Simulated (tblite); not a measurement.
Species: C5H11PS.
Structure used (GFN2-xTB), in Å, numbered top down from 1:
```
atom  x, y, z in Å
C1    -1.2660   -1.4170   -0.0217
C2    -0.6785   -0.1230   -0.5776
C3    -1.6561    1.0400   -0.4182
C4     0.6192    0.2002    0.1275
C5     1.6417    1.1147   -0.5800
P6     2.1854   -0.6062   -0.3332
S7     3.6037   -1.1922    0.8451
H8    -1.5088   -1.3023    1.0323
H9    -0.5454   -2.2283   -0.1195
H10   -2.1726   -1.6888   -0.5566
H11   -0.4668   -0.2632   -1.6446
H12   -1.8967    1.1874    0.6324
H13   -1.2248    1.9606   -0.8049
H14   -2.5775    0.8357   -0.9582
H15    0.5098    0.3860    1.1939
H16    2.1164    1.8750    0.0284
H17    1.3760    1.4569   -1.5711
H18    1.9323   -1.2294   -1.5503
```

Computed values, GFN2-xTB/tblite, gas phase, harmonic and unscaled. The method is semi-empirical: single wavenumbers can be off by several per cent or more. Modes of hydrogen on phosphorus can be 10 to 20 % off. One conformer, not necessarily the lowest.

Harmonic wavenumbers (cm⁻¹): 59.7, 94.2, 119.9, 203.6, 208.9, 226.8, 265.3, 327.6, 392.2, 460.0, 550.4, 611.3, 734.0, 775.2, 790.3, 823.8, 885.4, 948.6, 950.7, 968.3, 986.6, 1002.6, 1030.1, 1105.4, 1148.0, 1162.1, 1189.7, 1237.8, 1311.6, 1343.9, 1383.5, 1407.1, 1420.6, 1489.5, 1493.9, 1500.1, 1503.6, 2258.9, 2913.6, 2987.6, 3012.6, 3032.9, 3035.7, 3037.6, 3038.2, 3041.2, 3044.0, 3060.5.

A = 3983, B = 909.2, C = 802.0 MHz; mass 134.032 u (most abundant isotopes); point group C1, symmetry number 1.

What is the zero-point energy?

Half the sum of the wavenumbers: 32288 cm⁻¹ = 386.24 kJ/mol.

Entropy at 500 K, 1 bar (ideal gas, RRHO, classical rotation)?

Translation 180.69, rotation 128.18, vibration 181.25: S = 490.1 J/(mol K).

And Cp and H(500 K) − H(0)?

Cp = 220.28 J/(mol K), of which vibrations give 187.02 (their classical limit is 48 R = 399.1); H(500 K) − H(0) = 64.30 kJ/mol without the zero-point energy, 47.67 from vibrations.

Which modes carry the vibrational entropy at 500 K?

59.7 cm⁻¹: 22.97; 94.2 cm⁻¹: 19.19; 119.9 cm⁻¹: 17.20; 203.6 cm⁻¹: 12.88; 208.9 cm⁻¹: 12.67; 226.8 cm⁻¹: 12.01 J/(mol K); the other 42 give 84.32 together.

What must be added to the electronic energy to get the Gibbs energy at 500 K and 1 bar?

ZPE + [H(500 K) − H(0)] − T·S = 386.24 + 64.30 − 245.06 = 205.48 kJ/mol.

How do the functions run with temperature in this model?

```
T (K)  S (J/(mol K))  Cp (J/(mol K))  H − H(0) (kJ/mol)  G − H(0) (kJ/mol)  ln q(vib)
  100          282.9            73.1               5.06             -23.23       1.23
  200          345.0           109.6              14.23             -54.77       3.46
  300          396.7           148.4              27.10             -91.90       5.74
  800          610.3           290.6             141.87            -346.41      17.05
 1000          678.7           321.5             203.24            -475.45      21.26
```

q(vib) and H(0) count from the zero-point level.

Hindered rotation and anharmonicity are outside this model. Other conformers, if any are populated, would add a mixing term that is left out. The structure is chiral; the term R ln 2 for an equal mix with its mirror image is left out.

Time and hardware: the GFN2-xTB harmonic vibrations run behind this (18 atoms in its input) took 0.65 s (wall time) on one thread of Arm Neoverse V1. The host was shared with other jobs, which can slow a run.
